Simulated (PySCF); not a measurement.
## Spin–spin coupling constants

Geometry:
```tsv
atom	x (Å)	y (Å)	z (Å)
Ga1	0.152	-0.149	0.111
C2	-0.351	-0.644	1.936
H3	-0.309	-1.735	2.074
H4	-1.366	-0.296	2.173
H5	0.349	-0.193	2.658
C6	1.733	-0.583	-0.956
H7	1.629	-0.209	-1.984
H8	1.896	-1.671	-0.989
H9	2.631	-0.128	-0.509
B10	-1.314	1.147	-0.922
H11	-2.329	1.487	-0.357
H12	-1.093	1.512	-2.054
H13	-1.315	-0.141	-0.940
H14	-0.332	1.561	-0.198
```

Couplings: PBE/pcJ-1 (pcSseg-1 on Ga) (spin–dipole term only in couplings to heteroatoms) in PySCF 2.14, geometry PBE0-D3(BJ)/def2-SVP; gas phase, one conformer, non-relativistic. Couplings are averaged over pairs made equivalent by symmetry, fast rotation or ring inversion, so a value needn't be that of the named pair in this geometry, while other rotamers aren't included; one pair stands for each set, and the list holds those of at least 1.5 Hz over up to four bonds.

Isotopes: $^{11}$B, $^{1}$H, $^{13}$C.

```
    pair  bonds  J (Hz)
  C2, H3      1       ?
B10, H11      1   127.6
B10, H13      1    59.8
  C2, C6      2       ?
 C2, H13      2     2.7
  H3, H4      2   -12.1
H11, H12      2    -5.8
H11, H13      2       ?
H13, H14      2    18.5
 C2, H11      3     3.5
```

**Question.** Estimate the withheld couplings, with signs.

**Answer.** 
- $^{1}J$(C2,H3) = 123.6 Hz (mean over equivalent pairs that range from 121.0 to 127.3 Hz in this conformer)
- $^{2}J$(C2,C6) = 7.9 Hz (angle at Ga1 131°)
- $^{2}J$(H11,H13) = -11.6 Hz

Relativistic effects of the heavier atoms present are left out.

Cost: the PBE/pcJ-1 Ga:pcSseg-1 indirect spin-spin coupling run behind this (14 atoms in its input) needed 79 s of wall time on one thread of Intel Xeon at 2.5 GHz, with a peak memory of 0.71 GiB. The host was shared with other jobs.
